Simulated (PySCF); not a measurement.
Intended: GeI4, triplet, geometry from GFN2-xTB (a higher spin typed on purpose: for a closed-shell molecule this is an excited state) (all electrons, no relativity), PySCF with WB97X/3-21G.

PySCF was given this input:
```python
from pyscf import gto, scf, dft

mol = gto.Mole()
mol.atom = '''
I    -0.64226172    2.80508033   -0.74452314
Ge   -0.26333692    0.04304399   -0.11471791
I    -1.70071416   -2.42210698
I     0.47122681    0.12487011    2.45849719
I     2.03074494   -0.53383228   -1.36855901
'''
mol.basis = '3-21g'
mol.charge = 0
mol.spin = 2
mol.verbose = 4
mol.build()

mf = dft.UKS(mol)
mf.xc = 'wb97x'
mf.kernel()
mf.analyze()
```

Output, abridged:

```
Traceback (most recent call last):
  File "input.py", line 15, in <module>
  File "site-packages/pyscf/gto/mole.py", line 2558, in build
  File "site-packages/pyscf/gto/mole.py", line 394, in format_atom
  File "site-packages/pyscf/gto/mole.py", line 394, in <listcomp>
  File "site-packages/pyscf/gto/mole.py", line 372, in str2atm
ValueError: Coordinates error in I    -1.70071416   -2.42210698
```

Problem. Diagnose this run.

Solution. The z coordinate of atom 3 was lost. The program stops before any SCF cycle: `ValueError: Coordinates error in I    -1.70071416   -2.42210698`. Mend: give three coordinates.
```diff
 mol.atom = '''
-I    -0.64226172    2.80508033   -0.74452314
-Ge   -0.26333692    0.04304399   -0.11471791
-I    -1.70071416   -2.42210698
-I     0.47122681    0.12487011    2.45849719
-I     2.03074494   -0.53383228   -1.36855901
+    I    -0.642262    2.805080   -0.744523
+    Ge   -0.263337    0.043044   -0.114718
+    I    -1.700714   -2.422107   -0.276151
+    I     0.471227    0.124870    2.458497
+    I     2.030745   -0.533832   -1.368559
 '''
```
The mended run converges to -29627.34015 Eh.
